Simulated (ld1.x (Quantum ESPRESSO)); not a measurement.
PBE ultrasoft dataset for Np (Z = 93), scalar-relativistic all-electron reference.

```
Element                 : neptunium
Generator               : ld1.x (Quantum ESPRESSO) 7.5
Type                    : ultrasoft
Functional              : PBE
Relativity              : scalar-relativistic
Frozen core             : [Xe] 4f14 5d10
Valence charge          : 15
Reference configuration : 5f4 6s2 6p6 6d1 7s1 7p1
Partial waves           : 6s (bound): rcut 1.80, rcutus 1.85 bohr; 7s (bound): rcut 1.80, rcutus 1.85 bohr; 6p (bound): rcut 2.75, rcutus 3.35 bohr; 7p (bound): rcut 2.75, rcutus 3.35 bohr; 6d (bound): rcut 2.25, rcutus 2.40 bohr; 6d channel at 1.7 Ry: rcut 2.25, rcutus 2.40 bohr; 5f (bound): rcut 0.95, rcutus 1.15 bohr; 5f channel at 0.05 Ry: rcut 0.95, rcutus 1.15 bohr
Local potential         : all-electron potential smoothed inside 2.75 bohr (lloc = -1)
Core correction         : Bessel-smoothed model core, default radius (core density twice the valence density)
Augmentation charge     : PSQ, radius 0.70 bohr
```

All-electron outer shells of the reference configuration (PBE, scalar-relativistic, ld1.x):

```json
{"shell": "5p", "level (eV)": "-218.79", "outermost node (bohr)": "0.40", "outermost maximum (bohr)": "0.69"}
{"shell": "5d", "level (eV)": "-106.09", "outermost node (bohr)": "0.42", "outermost maximum (bohr)": "0.78"}
{"shell": "6s", "level (eV)": "-51.41", "outermost node (bohr)": "0.76", "outermost maximum (bohr)": "1.32"}
{"shell": "6p", "level (eV)": "-25.44", "outermost node (bohr)": "0.87", "outermost maximum (bohr)": "1.58"}
{"shell": "5f", "level (eV)": "-5.70", "outermost node (bohr)": "0.43", "outermost maximum (bohr)": "1.02"}
{"shell": "7s", "level (eV)": "-5.18", "outermost node (bohr)": "1.71", "outermost maximum (bohr)": "3.38"}
{"shell": "6d", "level (eV)": "-3.37", "outermost node (bohr)": "1.05", "outermost maximum (bohr)": "2.32"}
{"shell": "7p", "level (eV)": "-1.80", "outermost node (bohr)": "2.16", "outermost maximum (bohr)": "4.79"}
```

Problem. Is a potential produced?

Solution. No. ld1.x (Quantum ESPRESSO) 7.5 stopped with "find_q: too many iterations": no Bessel wave vectors were found that match the logarithmic derivative at the chosen radius.

Time and hardware: the calculation behind this lasted 0.17 s of wall time on one thread (processor not recorded).
